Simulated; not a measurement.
Values are calculated unless marked as measured or tabulated.
Se16+, 18 electrons, occupied as [Ne] 3s2 3p5 4p1 (not the ground configuration). Level of theory: non-relativistic Kohn-Sham, Tao-Mo meta-GGA, spin-polarised, spherical densities, point nucleus; open shells are filled with parallel spins first; meta-GGA in the generalised Kohn-Sham scheme (a radial shooting solver on a logarithmic mesh with Libxc functionals).

X-ray form factor f0, the Fourier transform of the density (f0(0) = 18):

sin(theta)/lambda (1/angstrom)  f0 (electrons)
0.05                                    17.934
0.1                                     17.739
0.15                                    17.427
0.2                                     17.012
0.25                                    16.515
0.3                                     15.957
0.4                                     14.738
0.5                                     13.488
0.6                                     12.293
0.8                                     10.199
1                                        8.557
1.25                                     7.108
1.5                                      6.159
2                                        4.857

Cost: the calculation behind this needed 0.09 s (wall time) on one thread (processor not recorded).
